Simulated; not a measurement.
The same path of CH$_{3}$FSSn (7 atoms, charge 0, multiplicity 1) was run 3 times with different band settings. The coordinate that changes most is the dihedral C1–S2–Sn3–F4.

Level of theory: RKS PBE/def2-SVP.

Relaxed end points:

```xyz
7
Properties=species:S:1:pos:R:3
C -0.822 -0.057 0.399
S -0.213 -1.294 -0.815
Sn 2.033 -0.428 -1.378
F 1.920 1.162 -0.171
H -0.057 0.727 0.567
H -1.751 0.398 0.004
H -1.049 -0.577 1.349
```

```xyz
7
Properties=species:S:1:pos:R:3
C -1.093 -0.090 0.517
S 0.099 -0.845 -0.664
Sn 1.944 0.787 -0.449
F 3.169 -0.093 -1.734
H -0.708 0.840 0.987
H -2.030 0.152 -0.021
H -1.319 -0.819 1.319
```

Common settings: movable images 7; climbing image yes; spring 5.0 eV/Å²; optimiser quadratic models (default); start path through a guess of the saddle point; end points relaxed.

| run | force threshold | iteration limit |
| --- | --- | --- |
| 1 | 0.03 eV/Å | 43 |
| 2 | 0.5 eV/Å | 50 |
| 3 | 0.2 eV/Å | 57 |

Task: What does each run give, and how far can it be trusted?

Result: Run 1: converged after 20 iterations, highest image 0.513 eV above the first end. A vibrational analysis at the climbing image gives one clearly imaginary mode, 94i cm⁻¹: a first-order saddle point.
Run 2: converged after 9 iterations, highest image 0.504 eV above the first end. The threshold of 0.5 eV/Å is loose, so the images may lie well off the minimum-energy path. The order of the stationary point at the top wasn't checked.
Run 3: converged after 12 iterations, highest image 0.520 eV above the first end. The threshold of 0.2 eV/Å is loose, so the images may lie well off the minimum-energy path. The order of the stationary point at the top wasn't checked.

Wall-clock times: PBE/def2-SVP relaxation (2 runs, 7 atoms), 35 to 43 s each; PBE/def2-SVP vibrational analysis, 72 s; PBE/def2-SVP path search (3 runs, 7 atoms), 3.2 to 6.4 min each. They ran on one thread of Intel Xeon Platinum 8259CL (Skylake/Cascade Lake). Launch command: `dft run input.yaml --threads 1 --pin off --max-ram 2048MiB --backend cpu --events-out ev --progress --plain --runs-dir out`. The times give a sense of scale, and aren't a controlled comparison. The hosts were shared, so the times are rough. The program was a development build.
